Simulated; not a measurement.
Reaction (cleavage of the Si–Ge bond): `F[CH](F)[GeH2][SiH3]` + `N=C(O)F` → `O/C(F)=N/[SiH3]` + `F[CH](F)[GeH3]`

Computed with an electronic-structure code on PBE0-D4/def2-TZVP structures; ΔE is electronic, products minus reactants. CCSD(T)/CBS is the MP2 limit (def2-TZVPP, def2-QZVPP) plus CCSD(T) − MP2 in def2-TZVPP, frozen cores. Functionals use def2-TZVPP. B3LYP here is the variant with VWN-RPA as its local correlation; programs differ in this. For Ge outer-core shells are correlated without core-valence functions, which leaves a few kJ/mol of doubt a bond. Scalar relativity is left out up to krypton. Each species was taken in one conformer, which may not be the lowest.

```
             level  ΔE (kJ/mol)  difference from CCSD(T)/CBS
            PBE-D4        -15.9                         12.3
         r2SCAN-D4        -26.8                          1.4
           PBE0-D4        -19.6                          8.6
           ωB97X-V        -29.4                         -1.2
           ωB97M-V        -30.8                         -2.6
            B2PLYP        -33.5                         -5.3
               PBE        -16.9                         11.3
              PBE0        -20.7                          7.5
             B3LYP        -31.2                         -3.0
SCS-MP2/def2-TZVPP        -36.9                         -8.7
   CCSD/def2-TZVPP        -28.9                         -0.7
     HF/def2-QZVPP        -47.9                        -19.7
    MP2/def2-QZVPP        -35.7                         -7.5
SCS-MP2/def2-QZVPP        -38.3                        -10.1
      HF/CBS(def2)        -48.2                        -20.0
     MP2/CBS(def2)        -35.2                         -7.0
       CCSD(T)/CBS        -28.2                            0
```

Largest T1 diagnostic among the species: 0.013.

From PBE to PBE0 (25 % exact exchange), in def2-TZVPP and without D4, ΔE moves by −3.8 kJ/mol. In def2-TZVPP, CCSD(T) changes the Hartree–Fock value by +18.1 kJ/mol (the triples alone add +1.3 kJ/mol) and MP2 changes it by +11.1 kJ/mol.

CCSD(T)/CBS has its own doubt, a few kJ/mol and more with outer-core shells, so smaller differences from it don't rank the levels.

Wall times of runs on species here (6 to 11 atoms): PBE-D4/def2-TZVPP single point (4 runs), 1.2 to 4.1 s each on 2 threads; r2SCAN-D4/def2-TZVPP single point (4 runs), 2.3 to 7.5 s each on 2 threads; wB97X-V/def2-TZVPP single point (4 runs), 3.7 to 13 s each on 2 threads; wB97M-V/def2-TZVPP single point (4 runs), 4.7 to 19 s each on 2 threads; PBE0-D4/def2-TZVP relaxation (4 runs), 15 s to 2.5 min each on 2 threads, plus one NVIDIA H100 GPU for one of the runs; PBE0-D4/def2-TZVP vibrational analysis (3 runs), 36 s to 2.2 min each on 2 threads. They ran on various AMD EPYC and Arm Neoverse processors. The hosts and some GPUs were shared with other jobs. The program was a development build.
